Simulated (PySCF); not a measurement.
## Correlation energy of Cm⁶⁶⁺ (curium, charge +66)

Starting occupation: [Ar] 3d10 4s2. All numbers are calculated (PySCF 2.14, X2C-1e with screened-nucleus spin-orbit coupling, Gaussian nucleus, in an even-tempered Gaussian basis (17 s from 5.5 bohr⁻², ratio 2.6; 15 p from 7.1 bohr⁻², ratio 2.6; 10 d from 7.1 bohr⁻², ratio 2.6; 6 f from 7.3 bohr⁻², ratio 2.8)). Frozen: [Ar]; 12 electrons correlated; the 84 highest virtual spinors left out.

MP2 pair energies summed by pair of shells (mhartree):

```tsv
pair	energy	share (%)
3d3/2-3d5/2	-192.17	34.6
3d5/2-3d5/2	-136.08	24.5
4s1/2-4s1/2	-65.91	11.9
3d5/2-4s1/2	-62.78	11.3
3d3/2-3d3/2	-58.96	10.6
3d3/2-4s1/2	-39.97	7.2
```

Total MP2 correlation energy: -555.87 mhartree.

The virtual space was cut to 68 spinors, which keep -536.57 of the -555.87 mhartree of MP2 correlation.

```json
{"level": "CCSD", "correlation energy (mhartree)": "-540.55"}
{"level": "(T)", "correlation energy (mhartree)": "-0.48"}
{"level": "CCSD(T)", "correlation energy (mhartree)": "-541.03"}
```

Diagnostics: T1 = 7.2e-05, largest double amplitude 0.059.

Cost of the coupled-cluster step: 87 s of wall time on 1 thread of Neoverse-V2 (shared host), for 12 occupied and 68 virtual spinors.

The coupled-cluster values are those of the cut space; adding the MP2 remainder, -19.30 mhartree, estimates the full space.

At this charge the one-electron X2C treatment keeps the bare 1/r₁₂, with no two-electron picture change or Breit term. The effect here is smaller than on the frozen 1s shell.
